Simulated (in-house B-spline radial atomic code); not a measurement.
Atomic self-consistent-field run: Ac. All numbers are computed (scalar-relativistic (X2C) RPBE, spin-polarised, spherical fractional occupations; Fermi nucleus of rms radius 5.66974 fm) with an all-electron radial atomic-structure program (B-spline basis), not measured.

Command:
```bash
python run_scf.py task.json out
```
Settings (nuclear radius in fm, mass in u):
```
Z                89
configuration    [Rn] 6d1 7s2
hamiltonian      x2c
method           rpbe,pbe
spin_polarised   True
nucleus          fermi
rms_radius       5.66974
atomic_mass      227.02775
speed_of_light   137.035999084
```

Output (hartree, bohr):
```
 radial grid: 76 intervals, B-splines of order 8, outer radius 50 bohr

 iter        energy (Eh)    residual
    1      -25711.213231    1.24e+00
    2      -25712.558690    1.17e-01
    3      -25712.971132    3.90e-02
    4      -25712.999147    1.65e-02
    5      -25713.000479    3.10e-03
    6      -25713.000913    1.40e-03
    7      -25713.000988    1.44e-04
    8      -25713.000988    6.00e-05
    9      -25713.000988    1.36e-05
   10      -25713.000988    2.38e-06
   11      -25713.000988    1.38e-07

 total energy                    -25713.00099
 kinetic                           30979.0857
 electron-nucleus                 -65927.4582
 Hartree                            9693.3653
 exchange-correlation               -457.9938

 orbital      occ     eigenvalue          <r>       <r^2>       <1/r>       r_max
 1s up      1.000     -3915.8181    0.0134093 0.000258374     132.441    0.007554
 1s down    1.000     -3915.8182    0.0134093 0.000258374     132.441    0.007554
 2s up      1.000      -722.6966    0.0592183   0.0042267     31.5376     0.05058
 2s down    1.000      -722.6962    0.0592183   0.0042267     31.5376     0.05058
 2p up      3.000      -611.3972    0.0548287  0.00369993     23.6961      0.0422
 2p down    3.000      -611.3969    0.0548286  0.00369992     23.6961      0.0422
 3s up      1.000      -180.2652     0.154617    0.027514     11.1799      0.1437
 3s down    1.000      -180.2651     0.154617    0.027514     11.1799      0.1437
 3p up      3.000      -148.9142     0.157638    0.028948     9.13329      0.1449
 3p down    3.000      -148.9140     0.157638    0.028948     9.13329      0.1449
 3d up      5.000      -118.3780     0.144145   0.0243032     8.31097      0.1186
 3d down    5.000      -118.3777     0.144145   0.0243032     8.31096      0.1186
 4s up      1.000       -44.7943     0.337703    0.128875     4.68889       0.321
 4s down    1.000       -44.7941     0.337703    0.128875     4.68888       0.321
 4p up      3.000       -34.4654     0.361108    0.148263     3.95737      0.3402
 4p down    3.000       -34.4652     0.361108    0.148262     3.95736      0.3402
 4d up      5.000       -23.0446     0.377465    0.164161     3.51686      0.3451
 4d down    5.000       -23.0443     0.377463    0.164159     3.51687      0.3451
 5s up      1.000        -9.6009     0.715393    0.572208     2.01697      0.6757
 5s down    1.000        -9.5997     0.715406    0.572235     2.01697      0.6757
 5p up      3.000        -6.4654     0.802638    0.723285     1.69834      0.7474
 5p down    3.000        -6.4643      0.80268     0.72336     1.69825      0.7474
 4f up      7.000       -11.0211     0.379049    0.169078     3.15186      0.3023
 4f down    7.000       -11.0208     0.379043    0.169072     3.15189      0.3023
 5d up      5.000        -2.9322     0.961888     1.05253     1.37307      0.8581
 5d down    5.000        -2.9315     0.961797     1.05219     1.37307      0.8581
 6s up      1.000        -1.4816      1.60688     2.88494      0.8298       1.468
 6s down    1.000        -1.4767      1.60222     2.86717    0.832433       1.466
 6p up      3.000        -0.7484      1.97491     4.39213     0.65368        1.75
 6p down    3.000        -0.7375      1.96415     4.34373    0.657817       1.744
 6d up      1.000        -0.0888      3.53878     14.9378    0.365998       2.654
 7s up      1.000        -0.1493      4.32985     21.1587    0.290842       3.769
 7s down    1.000        -0.1334      4.43216     22.2451    0.283887       3.817
```

Cost of the run: 0.63 s on 1 thread of Intel(R) Xeon(R) Platinum 8259CL CPU @ 2.50GHz, on a shared host.

One-electron X2C: radii and densities carry no picture-change correction, so inner-shell <1/r> comes out high (for 1s by about 2 % at Z = 33, 5 % at 54, 10 % at 75, 30 % at 118) and <r> low.
